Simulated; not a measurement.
Species: H$_{4}$BSi, SMILES `[BH-][SiH3]` (charge -1, multiplicity 1).

Task: Give a relaxed geometry from PBE0-D3(BJ)/def2-TZVPD.

Result: This is not unique; one that fits is the end point of this relaxation (other conformers can exist; outside a Z-matrix the atoms follow the SMILES, hydrogens last).
Cartesian coordinates (Å) in one orientation:
```xyz
6

B      1.432    -0.754     0.006
Si    -0.432     0.020    -0.090
H      2.244     0.168     0.066
H     -1.456    -0.855    -0.772
H     -0.907     1.403    -0.567
H     -0.881     0.019     1.357
```
